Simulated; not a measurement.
Fl, configuration [Rn] 5f14 6d10 7s2 7p2 (a chosen configuration; the ground configuration is not known). All-electron calculation, scalar-relativistic Kohn-Sham, r2SCAN, spin-unpolarised, spherical densities, finite nucleus; meta-GGA in the generalised Kohn-Sham scheme; Fermi nuclear charge, rms radius 6.1 fm (estimated from 0.836 A^(1/3) + 0.57 fm). Program: a radial shooting solver on a logarithmic mesh with Libxc functionals.

Local quantities along the radius. ELF = 1/(1 + alpha^2) is the electron localisation function; alpha = (tau - tau_W)/tau_unif compares the Pauli kinetic energy density with that of the uniform gas. tau is taken from the large components.

r (bohr)     ELF    alpha
0.0008416  1.000  0.01514
0.001168   1.000  0.02050
0.001609   0.999  0.02909
0.002233   0.998  0.04475
0.003076   0.994  0.07461
0.00427    0.980   0.1415
0.005927   0.915   0.3052
0.008162   0.678   0.6898
0.01133    0.371    1.301
0.0156     0.382    1.272
0.02166    0.648   0.7369
0.02983    0.756   0.5688
0.04141    0.542   0.9197
0.05749    0.357    1.343
0.07917    0.638   0.7526
0.1099     0.601   0.8156
0.1513     0.347    1.373
0.2101     0.679   0.6872
0.2893     0.508   0.9847
0.4016     0.392    1.246
0.5575     0.643   0.7455
0.7678     0.444    1.118
1.066      0.526   0.9501
1.468      0.552   0.9017
2.038      0.460    1.084
2.806      0.338    1.401
3.895      0.229    1.835
5.407      0.158    2.309
7.447      0.038    5.029
10.34      0.002    23.86

On this mesh the ELF has minima near r = 0.013, 0.057, 0.15, 0.34, 0.77 bohr, which separate the shells, and maxima near 0.030 (0.76), 0.093 (0.69), 0.25 (0.68), 0.56 (0.64), 1.3 (0.57).

Self-consistent cycle (total energy in hartree, residual of the potential): 1: -49232.05344, 2e+01; 2: -49237.30051, 1e+01; 3: -49237.41153, 2e+00; 4: -49237.12999, 3e-01; 5: -49237.26455, 2e-02; 6: -49237.27811, 2e-03; 7: -49237.27843, 2e-04; 8: -49237.27851, 2e-04; 9: -49237.27851, 4e-05; 10: -49237.27850, 2e-06.

The run behind this took 0.2 s of wall time on one thread (processor not recorded).
